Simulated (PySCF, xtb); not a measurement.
C2H3O2, SMILES CC(=O)[O-], charge -1.

Geometry: PBE0-D3(BJ)/def2-SVPD.

These are IEF-PCM-M06-2X/def2-SVPD run with PySCF values and carry that method's errors.

The values are the electrostatic part of the solvation free energy, E(continuum) − E(gas) at the gas-phase geometry, in a cavity of scaled van der Waals radii (PySCF's table); cavitation and dispersion terms are not included. In vacuum the orbital gap is 8.10 eV.

Computed values in water (ε = 78.36), N,N-dimethylformamide (ε = 37.22), cyclohexanone (ε = 15.62):
| solvent | ε | ΔG(elec) (kcal/mol) | gap (eV) |
|---|---|---|---|
| water | 78.36 | -68.0 | 9.45 |
| N,N-dimethylformamide | 37.22 | -67.0 | 9.44 |
| cyclohexanone | 15.62 | -64.2 | 9.39 |

For comparison, GFN2-xTB/ALPB(water) (xtb, at the GFN2-xTB geometry, all terms of that model) gives -66.7 kcal/mol.
